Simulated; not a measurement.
Reactions of `C#C[SiH3]`.

Gas-phase electronic energies from the program, PBE0-D4/def2-TZVP geometries. CBS: MP2 limit from def2 TZ/QZ plus the TZ coupled-cluster correction, frozen cores. This one scheme is used for every species, atoms too. DFT in def2-TZVPP. No spin–orbit coupling; open shells (•) take unrestricted orbitals. Bonds to Ge are less sure, by a few kJ/mol each and by 10 to 20 or more in all where they break to atoms, as the def2 sets lack core-valence functions. Scalar relativity is left out up to krypton. One conformer a species, not always the lowest.

```csv
reaction,HF/CBS(def2) (kcal/mol),ωB97X-V (kcal/mol),CCSD(T)/CBS(def2) (kcal/mol)
`C#C[SiH3]` + `CO[SiH](O)[SiH2]O` → `C#C[SiH2]O` + `CO[SiH](O)[SiH3]`,-4.2,-4.4,-4.7
`C#C[SiH3]` → H• + `C#C[SiH2]`•,75.7,95.9,96.7
`C#C[SiH3]` + `COC(=O)O` → `C#COC(=O)OC` + SiH₄,38.4,35.8,38.9
`C#C[SiH3]` + `[SiH3]/C=C/[SiH3]` → `[SiH3]C=C([SiH3])[SiH3]` + `C#C`,15.1,10.6,10.2
`C#C[SiH3]` → `C#C` + `[SiH2]`,62.2,67.2,65.0
`C#C[SiH3]` + `N[CH2][GeH]([OH])[F]` → `C#C[SiH2]CN` + `[OH][GeH2][F]`,-0.6,-0.7,-0.2
`C#C[SiH3]` + `CO[SiH](N)O` → `CO[SiH](N)O[SiH3]` + `C#C`,-19.9,-16.7,-16.8
```

Largest T1 diagnostic: 0.030, for `C#C[SiH2]`•, so its coupled-cluster energy is less sure.

Wall-clock times of runs on species here: PBE0-D4/def2-TZVP vibrational analysis (12 runs), 0.9 s to 4.1 min each. They ran on 2 to 4 threads of various AMD EPYC, Arm Neoverse and Intel Xeon processors (where recorded), plus one NVIDIA H100 GPU for one of the runs. Some shared hosts and GPUs; development build.
